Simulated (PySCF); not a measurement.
The aim was a calculation of CH$_{3}$Br$_{2}$ClSi, singlet, geometry from GFN2-xTB with CASSCF(2,3)/STO-3G (PySCF).

The PySCF input:
```python
from pyscf import gto, scf, mcscf
import numpy

mol = gto.M(
    atom='''
C    -2.25994213   -0.59220888    0.20489528
Si   -0.39616482   -0.30827811    0.33569133
Cl    0.43906539   -1.22545194    1.92556129
Br   -0.00764562    1.87334832    0.41906423
Br    0.56711200   -0.99746253   -1.53901257
H    -2.48780322   -1.65078334    0.10974544
H    -2.67715446   -0.08468920   -0.66166367
H    -2.77451687   -0.21870027    1.08651778
''',
    basis='sto-3g',
    verbose=3,
)

mf = scf.RHF(mol)
mf.kernel()
mc = mcscf.CASSCF(mf, 3, 2)
mc.fix_spin_(ss=0.0)
mc.max_cycle_macro = 1
mc.kernel()
occ = numpy.linalg.eigvalsh(mc.fcisolver.make_rdm1(mc.ci, mc.ncas, mc.nelecas))[::-1]
ss = mc.fcisolver.spin_square(mc.ci, mc.ncas, mc.nelecas)[0]
print('natural occupations', occ.round(4), ' <S^2>', round(ss, 4))
```

The log (banner, timings and long lists left out):

```
converged SCF energy = -5868.84424069196
CASSCF energy = -5868.84501905072
CASCI E = -5868.84501905072  E(CI) = -1.00894887991399  S^2 = 0.0000000
natural occupations [1.9982e+00 1.5000e-03 3.0000e-04]  <S^2> 0.0
```

### Question
Find the mistake and give the fix.

### Answer
max_cycle_macro is too small. The run stops unconverged after one macro-iteration, though the log shown doesn't say so (check `mc.converged`): the leading natural occupation is still 1.9982, against 1.9799 at convergence. Mend: leave the default.
```diff
 mc.fix_spin_(ss=0.0)
-mc.max_cycle_macro = 1
 mc.kernel()
```
The mended run converges to -5868.85421 Eh.
